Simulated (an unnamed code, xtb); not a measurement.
One start relaxed at several levels (xtb for GFN2-xTB, else the unnamed code in def2-TZVP; the unnamed code runs restricted): C2H9FSi2 (intended: SMILES CC(F)([SiH3])[SiH3]), positions of C2 and Si5 exchanged.

```xyz
14

C      1.4428    -0.2496     0.5698
C     -0.1197     0.9607    -1.4163
F      0.1843    -1.6337    -0.8953
Si    -1.3180    -0.4894     0.9830
Si     0.1364    -0.4406    -0.1982
H      2.3020    -0.2345    -0.1345
H      1.4311     0.7044     1.1404
H      1.5952    -1.0898     1.2807
H     -2.5618    -0.6892     0.2244
H     -1.3935     0.7785     1.7243
H     -1.1414    -1.5996     1.9308
H     -1.3738     0.7484    -2.1541
H      1.0037     0.9961    -2.3643
H     -0.1872     2.2381    -0.6907
```
Charge 0, spin multiplicity 1.

Bonds are judged by distance (1.2 times the sum of covalent radii, 1.32 for bridging hydrogen, 1.5 where pieces are held stiffly; atoms across a flat four-ring of two O, N, S or halogen bridges, and doubly bridged s-block atoms, are not joined).

```json
[
 {"level": "GFN2-xTB", "first stationary point": "very flat minimum (lowest mode 3i cm⁻¹; its symmetry is not resolved)", "lowering from it (kcal/mol)": "0.0", "final structure": "C[Si](C)(F)[SiH3]", "point group": "Cs", "C–Si bonds (Å)": "1.903", "F–Si bonds (Å)": "1.634", "Si–Si bonds (Å)": "2.312", "lowest mode (cm⁻¹)": "3i", "rough cost (core-s, shared machine)": "-"},
 {"level": "PBE", "first stationary point": "minimum", "lowering from it (kcal/mol)": "0.0", "final structure": "C[Si](C)(F)[SiH3]", "point group": "Cs", "C–Si bonds (Å)": "1.876", "F–Si bonds (Å)": "1.636", "Si–Si bonds (Å)": "2.362", "lowest mode (cm⁻¹)": "85", "rough cost (core-s, shared machine)": "500"},
 {"level": "PBE0", "first stationary point": "minimum", "lowering from it (kcal/mol)": "0.0", "final structure": "C[Si](C)(F)[SiH3]", "point group": "Cs", "C–Si bonds (Å)": "1.864", "F–Si bonds (Å)": "1.615", "Si–Si bonds (Å)": "2.353", "lowest mode (cm⁻¹)": "89", "rough cost (core-s, shared machine)": "900"}
]
```

GFN2-xTB: The intended structure (SMILES CC(F)([SiH3])[SiH3]) lies 33.3 kcal/mol higher at this level.
PBE: The intended structure (SMILES CC(F)([SiH3])[SiH3]) lies 70.4 kcal/mol higher at this level.
PBE0: The intended structure (SMILES CC(F)([SiH3])[SiH3]) lies 72.2 kcal/mol higher at this level.
